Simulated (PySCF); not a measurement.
B(Cl)2(Me)(OH2) (CH₅BCl₂O), SMILES CB(Cl)Cl.O (of its parts, which are bonded in the computed structure), neutral, multiplicity 1. Geometry: B3LYP-D3(BJ)/def2-SVP. The structure was generated by enumeration; whether it is a known compound was not checked.

These are B3LYP-D3(BJ)/def2-SVP in PySCF 2.14.0 values and carry that method's errors.

Harmonic wavenumbers (cm⁻¹): 190, 206, 208, 235, 294, 296, 319, 433, 531, 606, 726, 830, 900, 1020, 1077, 1344, 1440, 1442, 1585, 3030, 3114, 3116, 3660, 3743. Rotational constants (GHz): 3.292, 2.147, 1.929; symmetry number 1.

### Question
Work out the zero-point energy and the ideal-gas rigid-rotor harmonic-oscillator thermochemistry at 298.15 K and 1 atm.

### Answer
ZPE = ½ Σ hcν = ½ × 30344 cm⁻¹ = 181.50 kJ/mol. H − E(el) = 202.93 kJ/mol. Entropy in J/(mol K): translation 167.90, rotation 115.30, vibration 63.21, total 346.41. G − E(el) = 99.65 kJ/mol. Cp = 111.96 J/(mol K).
